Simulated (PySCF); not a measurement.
# Finite-field polarisability of At⁻ (astatine, charge -1)

[Rn], closed-shell 1S. Computed with PySCF 2.14 in aug-cc-pVQZ-PP with one added diffuse shell each of s, p, d, f, g type with ECP60MDF (8s8p6d4f3g, 117 functions), with a scalar-relativistic core potential. Frozen: 5s2 5p6 5d10. Energy changes in a uniform field (μhartree):

```csv
axis,F (au),HF,MP2,CCSD,CCSD(T)
x,0.0016,-98.558,-107.419,-104.122,-107.035
x,0.0032,-395.046,-430.810,-417.445,-429.232
```

(1) Derive α along x at CCSD(T) from the two fields.

(2) And the mean polarisability at each level?

## Answers

(1) With ΔE = −αF²/2 − γF⁴/24, α = −(16 ΔE(F) − ΔE(2F))/(6F²) = 83.55 bohr³.

(2) HF 76.95, MP2 83.85, CCSD 81.28, CCSD(T) 83.55 bohr³.
